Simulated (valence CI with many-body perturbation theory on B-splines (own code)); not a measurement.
# Level structure of Rf²³⁺

Level of theory: valence CI with perturbative core correlation (CI+MBPT): three valence electrons over a frozen Dirac-Fock core [Xe] 4f14 5d10, radial functions for each j: 8 s, 8 p, 9 d, 9 f, 6 g, 3 h, 2 i, with the one-electron correlation potential Σ1 (screened to all orders), the two-electron term Σ2, the three-electron term Σ3, Breit, model QED; selected single and double excitations, second order for the rest (own B-spline code, finite nucleus).

No measured spectrum was set against this ion. As an estimate, terms of the open shell hold to a few per cent of their energy, and close levels can change places; configurations with another count of f electrons can be misplaced by thousands of cm⁻¹. Core correlation moves these levels by up to 13000 cm⁻¹, and in measured spectra 5 to 20 % of such shifts remained as error; rates that hang on mixing are uncertain with them. The start configuration was taken from a lighter ion of the sequence.

Levels 1 to 45 of 65, with energies above the lowest level, (5f5/2 6s^2) J=5/2. "Leading %" is the weight of the configuration and term that name the level; weights of strongly mixed levels are sums over their largest components and can fall short. In the jj column 3d3/2^4 stands for four electrons in 3d with j = 3/2. Lifetimes count E1, E2, E3, M1 and M2 decay at the calculated energies, and are blank where another channel may lead or the interval is too uncertain; long ones can be off by a factor of two.

```
No.  Configuration  Term     J  E (cm⁻¹)  Leading %  Second component             Leading jj  Lifetime
  1          5f6s²   ²F°   5/2       0.0         99                        5f5/2 6s^2 (99 %)          
  2          5f6s²   ²F°   7/2     38592         99                        5f7/2 6s^2 (99 %)   1.50 ms
  3          5f²6s    ⁴H   7/2     57110         86     13 % 5f²6s ²G      5f5/2^2 6s (98 %)    250 μs
  4          5f²6s    ⁴H   9/2     64871         55     26 % 5f²6s ²H      5f5/2^2 6s (93 %)    510 μs
  5          5f²6s    ⁴F   3/2     69980         80     19 % 5f²6s ²D      5f5/2^2 6s (92 %)   9.92 μs
  6          5f²6s    ⁴F   5/2     75990         56     22 % 5f²6s ²D      5f5/2^2 6s (89 %)   11.8 μs
  7          5f²6s    ⁴H  11/2     95444         89     10 % 5f²6s ²H  5f5/2 5f7/2 6s (96 %)   1.19 ms
  8          5f²6s    ⁴H   9/2     98919         39     24 % 5f²6s ²G  5f5/2 5f7/2 6s (95 %)   19.9 μs
  9          5f²6s    ⁴F   7/2    100250         86     10 % 5f²6s ²G  5f5/2 5f7/2 6s (99 %)   21.4 μs
 10          5f²6s    ²H   9/2    107610         55     28 % 5f²6s ⁴F  5f5/2 5f7/2 6s (96 %)   22.1 μs
 11          5f²6s    ⁴P   1/2    107610         75     16 % 5f²6s ²S      5f5/2^2 6s (86 %)    245 ms
 12          5f²6s    ⁴F   5/2    109230         42     40 % 5f²6s ²F  5f5/2 5f7/2 6s (90 %)   4.94 μs
 13          5f²6s    ²G   7/2    111450         49     36 % 5f²6s ²F  5f5/2 5f7/2 6s (95 %)   5.94 μs
 14          5f²6s    ⁴H  13/2    116010         72     28 % 5f²6s ²I  5f5/2 5f7/2 6s (66 %)   5.39 ms
 15          5f²6s    ⁴P   3/2    123840         63     23 % 5f²6s ²D  5f5/2 5f7/2 6s (94 %)   3.78 μs
 16          5f²6s    ⁴P   5/2    123980         48     35 % 5f²6s ²F  5f5/2 5f7/2 6s (99 %)   16.6 μs
 17          5f²6s    ²I  11/2    126570         58     40 % 5f²6s ²H  5f5/2 5f7/2 6s (92 %)   9.43 ms
 18          5f²6s    ⁴P   3/2    133050         33     32 % 5f²6s ²P  5f5/2 5f7/2 6s (87 %)   2.16 μs
 19            5f³   ⁴I°   9/2    138750         68      27 % 5f³ ²H°         5f5/2^3 (94 %)   15.2 μs
 20          5f²6s    ²G   9/2    142010         47     47 % 5f²6s ⁴F      5f7/2^2 6s (98 %)   3.49 μs
 21          5f²6s    ²P   1/2    142860         82     15 % 5f²6s ⁴P  5f5/2 5f7/2 6s (92 %)   2.14 ms
 22          5f²6s    ²I  13/2    145730         72     28 % 5f²6s ⁴H      5f7/2^2 6s (66 %)    960 μs
 23          5f²6s    ²F   7/2    152140         63     28 % 5f²6s ²G      5f7/2^2 6s (96 %)   4.61 μs
 24          5f²6s    ²H  11/2    152930         50     42 % 5f²6s ²I      5f7/2^2 6s (88 %)    685 μs
 25            5f³   ⁴F°   3/2    159940         40      39 % 5f³ ²D°         5f5/2^3 (94 %)    931 ns
 26          5f²6s    ²D   5/2    162840         50     41 % 5f²6s ⁴P      5f7/2^2 6s (99 %)   1.63 μs
 27            5f³   ⁴I°  11/2    170360         90       9 % 5f³ ²H°   5f5/2^2 5f7/2 (98 %)   21.6 μs
 28          5f²6s    ²P   3/2    172420         62     31 % 5f²6s ²D      5f7/2^2 6s (88 %)    531 ns
 29            5f³   ⁴G°   5/2    173770         50      26 % 5f³ ²F°         5f5/2^3 (88 %)   3.27 μs
 30            5f³   ²G°   9/2    183250         35      24 % 5f³ ⁴I°   5f5/2^2 5f7/2 (93 %)   3.54 μs
 31            5f³   ⁴I°  13/2    188150         57      37 % 5f³ ²K°   5f5/2^2 5f7/2 (79 %)   15.5 μs
 32            5f³   ⁴S°   3/2    189970         43      28 % 5f³ ⁴F°   5f5/2^2 5f7/2 (96 %)   1.78 μs
 33            5f³   ⁴F°   5/2    189970         64      19 % 5f³ ⁴G°   5f5/2^2 5f7/2 (96 %)   1.76 μs
 34            5f³   ²G°   7/2    191900         51      28 % 5f³ ⁴F°   5f5/2^2 5f7/2 (98 %)   2.40 μs
 35            5f³   ²K°  15/2    199780         44      29 % 5f³ ⁴I°   5f5/2^2 5f7/2 (81 %)   45.5 μs
 36            5f³   ⁴G°   7/2    200090         62      25 % 5f³ ⁴F°   5f5/2^2 5f7/2 (92 %)   4.96 μs
 37          5f²6s    ²S   1/2    207640         80     10 % 5f²6s ⁴P      5f7/2^2 6s (92 %)    245 μs
 38            5f³   ⁴D°   1/2    208110         57      42 % 5f³ ²P°   5f5/2^2 5f7/2 (98 %)   2.94 μs
 39            5f³   ⁴D°   3/2    208260         44      33 % 5f³ ²D°   5f5/2^2 5f7/2 (88 %)    789 ns
 40            5f³   ²H°  11/2    208580         42      36 % 5f³ ²I°   5f5/2^2 5f7/2 (88 %)    619 ns
 41            5f³   ⁴D°   5/2    208600         40      35 % 5f³ ²D°   5f5/2^2 5f7/2 (93 %)   1.06 μs
 42            5f³   ⁴F°   9/2    212710         31      26 % 5f³ ²H°   5f5/2^2 5f7/2 (63 %)   1.31 μs
 43            5f³   ²K°  13/2    214340         52      43 % 5f³ ⁴I°   5f5/2 5f7/2^2 (81 %)   4.47 μs
 44            5f³   ²H°   9/2    224180         38      35 % 5f³ ⁴G°   5f5/2 5f7/2^2 (90 %)   2.26 μs
 45            5f³   ²G°   7/2    226370         45      44 % 5f³ ⁴F°   5f5/2 5f7/2^2 (96 %)   1.01 μs
```

The ionisation energy to 6s² ¹S0 of the next ion comes out as 537.22 eV. All 65 levels together are meant to be complete up to 278990 cm⁻¹.

Cost: the calculation behind this took 4 min of wall time on one thread of Intel Xeon Platinum 8259CL (Skylake/Cascade Lake). The host was shared with other jobs.
